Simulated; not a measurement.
Results of a calculation; reference values are marked as such.
Md XXII, 80 electrons, occupied as [Hg] (the NIST ground configuration). Level of theory: Dirac Kohn-Sham, exchange-only PBE, spin-unpolarised, spherical densities, finite nucleus; Fermi nuclear charge, rms radius 5.89 fm (estimated from 0.836 A^(1/3) + 0.57 fm) (a radial shooting solver on a logarithmic mesh with Libxc functionals).

Unscreened Slater integrals over Kohn-Sham orbitals (hartree). Large and small components are both included. Empty in this configuration: 6p1/2.

| integral | value |
|---|---|
| F0(6s1/2,6s1/2) | 0.89949 |
| F0(6s1/2,5d5/2) | 1.0267 |
| G2(6s1/2,5d5/2) | 0.18608 |
| F0(6s1/2,5d3/2) | 1.0340 |
| G2(6s1/2,5d3/2) | 0.16833 |
| F0(6s1/2,5p3/2) | 1.0473 |
| G1(6s1/2,5p3/2) | 0.12594 |
| F0(6s1/2,6p1/2) | 0.88189 |
| G1(6s1/2,6p1/2) | 0.61210 |
| F0(5d5/2,5d5/2) | 1.3126 |
| F2(5d5/2,5d5/2) | 0.69732 |
| F4(5d5/2,5d5/2) | 0.48107 |
| F0(5d5/2,5d3/2) | 1.3314 |
| F2(5d5/2,5d3/2) | 0.70579 |
| G2(5d5/2,5d3/2) | 0.70247 |
| G4(5d5/2,5d3/2) | 0.48477 |
| F0(5d5/2,5p3/2) | 1.3653 |
| F2(5d5/2,5p3/2) | 0.72370 |
| G1(5d5/2,5p3/2) | 0.91543 |
| G3(5d5/2,5p3/2) | 0.58308 |
| F0(5d5/2,6p1/2) | 0.99796 |
| G3(5d5/2,6p1/2) | 0.14816 |
| F0(5d3/2,5d3/2) | 1.3514 |
| F2(5d3/2,5d3/2) | 0.71668 |
| F0(5d3/2,5p3/2) | 1.3872 |
| F2(5d3/2,5p3/2) | 0.73823 |
| G1(5d3/2,5p3/2) | 0.93755 |
| G3(5d3/2,5p3/2) | 0.59827 |
| F0(5d3/2,6p1/2) | 1.0048 |
| G1(5d3/2,6p1/2) | 0.14255 |
| F0(5p3/2,5p3/2) | 1.4273 |
| F2(5p3/2,5p3/2) | 0.76821 |
| F0(5p3/2,6p1/2) | 1.0171 |
| G2(5p3/2,6p1/2) | 0.11009 |
| F0(6p1/2,6p1/2) | 0.86572 |

Run time: the calculation behind this took 0.22 s on one thread (processor not recorded).
